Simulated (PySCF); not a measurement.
Finite-field polarisability of Br⁺ (bromine, charge +1)

[Ar] 3d10 4s2 4p4, high-spin 3P determinant. All numbers are calculated (PySCF 2.14, scalar relativity through the core potential, in aug-cc-pVDZ-PP with ECP10MDF). Frozen: 3s2 3p6 3d10. Energy changes in a uniform field (μhartree):

| axis | F (au) | HF | MP2 | CCSD | CCSD(T) |
| --- | --- | --- | --- | --- | --- |
| x | 0.0041 | -100.301 | -99.631 | -99.579 | -99.713 |
| x | 0.0082 | -401.238 | -398.559 | -398.354 | -398.891 |
| y | 0.0039 | -98.126 | -99.113 | -99.818 | -99.999 |
| y | 0.0078 | -392.583 | -396.541 | -399.364 | -400.089 |

By symmetry the remaining axis equals x.

Problem. Derive α along x at CCSD(T) from the two fields.

Solution. With ΔE = −αF²/2 − γF⁴/24, α = −(16 ΔE(F) − ΔE(2F))/(6F²) = 11.86 bohr³.

Problem. And the mean polarisability at each level?

Solution. The components xx, yy, zz at CCSD(T) are 11.86, 13.15, 11.86, the third axis being equal by symmetry to one of the two computed. Means: HF 12.26, MP2 12.25, CCSD 12.27, CCSD(T) 12.29 bohr³.

A double-zeta set is small for polarisabilities.
